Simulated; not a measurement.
Correlation energies from several functionals, in hartree. Species: F5+ [He] 2s2; N [He] 2s2 2p3; Pb3+ [Xe] 4f14 5d10 6s1; Cu [Ar] 3d10 4s1; Ac3+ [Rn]. Method: non-relativistic Kohn-Sham, exchange-only LDA, spin-polarised, spherical densities, point nucleus; computed with a radial shooting solver on a logarithmic mesh with Libxc functionals. Every spin shell is full or empty, so the densities are truly spherical. Functionals are evaluated on that one density, not self-consistently.

functional        F5+         N     Pb3+       Cu     Ac3+
PW92         -0.32092  -0.42459  -8.4069  -2.5403  -9.1849
VWN5         -0.32243  -0.42699  -8.4413  -2.5524  -9.2211
PZ           -0.32027  -0.41906  -8.4137  -2.5354  -9.1961
Wigner       -0.20867  -0.26674  -4.2853  -1.5117  -4.6731
PBE          -0.10223  -0.17708  -4.9467  -1.3379  -5.4232
PBEsol       -0.12690  -0.21330  -5.5318  -1.5359  -6.0635
LYP          -0.12679  -0.19167  -4.3565  -1.3673  -4.7391
P86          -0.12783  -0.19449  -5.5507  -1.5213  -6.0948
PW91         -0.11974  -0.19536  -5.3086  -1.4530  -5.8187
OP (B88)     -0.13824  -0.19229  -4.2816  -1.3161  -4.6586
TPSS         -0.10418  -0.18204  -4.9430  -1.3405  -5.4207
revTPSS      -0.10862  -0.19039  -4.9811  -1.3633  -5.4635
SCAN         -0.10499  -0.17981  -4.9670  -1.3630  -5.4479
r2SCAN       -0.10535  -0.18084  -4.9811  -1.3705  -5.4692
Tao-Mo      -0.080643  -0.15083  -4.8387  -1.2743  -5.3068

Time and hardware: 5 timed runs behind this needed 0.07 to 0.24 s of wall time each (median 0.16 s), on one thread (processor not recorded).
